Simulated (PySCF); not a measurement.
A side-by-side comparison of computed properties.

First species: C5H16Si2.
Atom-mapped SMILES: `[CH3:1][CH2:2][CH:3]([CH2:4][SiH3:5])[CH2:6][SiH3:7]` (hydrogens: H8, H9, H10 on C1; H11, H12 on C2; H13 on C3; H14, H15 on C4; H16, H17, H18 on Si5; H19, H20 on C6; H21, H22, H23 on Si7)

Second species: C₆H₁₁NSi.
SMILES: `C#CC/C=N\[SiH](C)C`

Levels: PBE0/pcSseg-1 for dipole moment, HOMO energy, LUMO energy and HOMO–LUMO gap; GFN2-xTB for rotational constant A and rotational constant C. Geometries: GFN2-xTB. Each structure is a single optimised conformer of the isolated species, non-relativistic unless stated; the electronic structure was computed with PySCF and density fitting.

The conformers computed, where there is a choice (atom-mapped SMILES and torsion angles):
- `[CH3:1][CH2:2][CH:3]([CH2:4][SiH3:5])[CH2:6][SiH3:7]`: C1–C2–C3–C4 -64°, C2–C3–C4–Si5 -59°, C2–C3–C6–Si7 56°
- `[CH:1]#[C:2][CH2:3]/[CH:4]=[N:5]\[SiH:6]([CH3:7])[CH3:8]`: C2–C3–C4–N5 115°, C4–N5–Si6–C7 133°

Values for the first species:

| Item | Value |
| --- | --- |
| Dipole moment | 0.50 D |
| HOMO energy | -8.14 eV |
| LUMO energy | 0.70 eV |
| HOMO–LUMO gap | 8.84 eV |
| Rotational constant A | 2.960 GHz |
| Rotational constant C | 0.704 GHz |

Estimate the same properties for the second species, and the change in each.

| property | first | second | second less first |
| --- | --- | --- | --- |
| dipole moment | 0.50 D | 0.97 D | +0.47 D |
| HOMO energy | -8.14 eV | -6.79 eV | +1.35 eV |
| LUMO energy | 0.70 eV | -0.65 eV | -1.35 eV |
| HOMO–LUMO gap | 8.84 eV | 6.14 eV | -2.70 eV |
| rotational constant A | 2.960 GHz | 3.405 GHz | +0.445 GHz |
| rotational constant C | 0.704 GHz | 0.711 GHz | +0.007 GHz |

On the first: The dipole matches unit charges of opposite sign 0.10 Å apart (1 e·Å = 4.8032 D).

On the second: A dipole of 0.97 D is allowed in C1, and pure rotational transitions are dipole-allowed. The dipole equals about 3.2 × 10⁻³⁰ C·m (1 D = 3.33564 × 10⁻³⁰ C·m).

Run times: of two timed runs behind this (PBE0/pcSseg-1 NMR shielding; inputs of 19 to 23 atoms), the shorter took 33 s of wall time and the longer 46 s, on one thread of Arm Neoverse V1 or Arm Neoverse V2. The hosts were shared with other jobs, which can slow a run.
